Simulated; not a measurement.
Consider the isomerisation: `CN[SiH](Cl)Cl` → `C[Si](N)(Cl)Cl`.

Calculated with an electronic-structure code (gas phase, PBE0-D4/def2-TZVP geometries, no zero-point term in ΔE). CBS: MP2 limit from def2 TZ/QZ plus the TZ coupled-cluster correction, frozen cores. DFT in def2-TZVPP. HSE06 is defined as in plane-wave codes. Each species was taken in one conformer, which may not be the lowest.

Is it downhill or uphill in electronic energy at CCSD(T)/CBS, and by how much? (Best estimate.)

The program gave: Downhill: ΔE = -93.3 kJ/mol.

What do these levels give: PBE-D4, revPBE-D4, BLYP-D4, ωB97M-V, BLYP, HSE06, BHLYP, CAM-B3LYP, HF/def2-SVP, CCSD(T)/def2-SVP, CCSD/def2-TZVPP, HF/def2-QZVPP? (Best estimate.)

The program gave: PBE-D4 -91.0, revPBE-D4 -90.4, BLYP-D4 -88.1, ωB97M-V -94.7, BLYP -84.5, HSE06 -91.0, BHLYP -87.5, CAM-B3LYP -87.8, HF/def2-SVP -73.8, CCSD(T)/def2-SVP -74.3, CCSD/def2-TZVPP -90.0, HF/def2-QZVPP -82.4 kJ/mol.

Largest T1 diagnostic among the species: 0.009.

Leaving LDA and LC-ωPBE aside and taking each functional with its dispersion term where it has one, the values, not all of them listed here, spread over 10.6 kJ/mol, from B97M-V to BLYP-D4. From BLYP to BHLYP (50 % exact exchange), in def2-TZVPP and without D4, ΔE moves by −3.0 kJ/mol.

Wall times of runs on species here (10 atoms): BLYP-D4/def2-TZVPP single point (2 runs), 1.8 to 2.5 s each; PBE0-D4/def2-TZVP vibrational analysis (2 runs), 2.3 to 2.9 min each. They ran on 4 threads of Arm Neoverse V1 or Intel Xeon Platinum 8488C. The hosts were shared, and the program was a development build.
